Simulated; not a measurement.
The same bond dissociation along the group B, Al, In.

Calculated with an electronic-structure code (gas phase, PBE0-D4/def2-TZVP geometries, no zero-point term in ΔE). CCSD(T)/CBS adds triple-zeta CCSD(T) − MP2 to the extrapolated MP2 energy (def2 sets, frozen cores). Small cases extrapolate CCSD(T) itself. Functionals use def2-TZVPP. No spin–orbit coupling; open shells (•) take unrestricted orbitals. def2 core potentials past Kr. For In outer-core shells are correlated without core-valence functions, which leaves a few kJ/mol of doubt a bond. One conformer a species, not always the lowest.

```csv
reaction,r2SCAN-D4 (eV),ωB97M-V (eV),PBE0-D4 (eV),B2PLYP (eV),CCSD(T)/CBS(def2) (eV)
`CB(S)S` → `S[B]S`• + `[CH3]`•,4.28,4.74,4.53,4.48,4.66
`[CH3][Al]([SH])[SH]` → `[SH][Al][SH]`• + `[CH3]`•,3.42,3.81,3.56,3.56,3.73
`[CH3][In]([SH])[SH]` → `[SH][In][SH]`• + `[CH3]`•,2.57,2.90,2.75,2.69,2.95
```

Largest T1 diagnostic: 0.018, for `[SH][In][SH]`•.

Extrapolated directly: `CB(S)S` → `S[B]S`• + `[CH3]`•; `[CH3][Al]([SH])[SH]` → `[SH][Al][SH]`• + `[CH3]`•.

Wall times of runs on species here: PBE0-D4/def2-TZVP vibrational analysis (4 runs), 3.1 s to 2.8 min each. They ran on 2 to 4 threads of AMD EPYC 7R13 or Intel Xeon Platinum 8375C (where recorded). Some shared hosts; development build.
